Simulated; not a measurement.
The gradient vanishes at this geometry of dimethyl telluride (point group C2v).

```xyz
9

C      1.5905     0.0648     0.1106
Te     0.0499     0.6745    -1.2807
C     -1.5913    -0.0770    -0.0883
H      1.5728    -1.0157     0.2293
H      2.5430     0.3715    -0.3174
H      1.4412     0.5621     1.0659
H     -1.4902    -1.1516     0.0421
H     -2.5067     0.1416    -0.6349
H     -1.6093     0.4298     0.8734
```
Charge 0, spin multiplicity 1.

Task: Minimum or saddle, according to B3LYP (VWN5)/def2-TZVP with def2 ECPs, unrestricted as run?

Result: Minimum. Vibrational wavenumbers (cm⁻¹): 118, 126, 168, 515, 522, 788 (the lowest ones). No other multiplicity that converged ends lower. At this point <S²> = 0.00. Spin–orbit coupling is left out, which matters for heavy atoms.
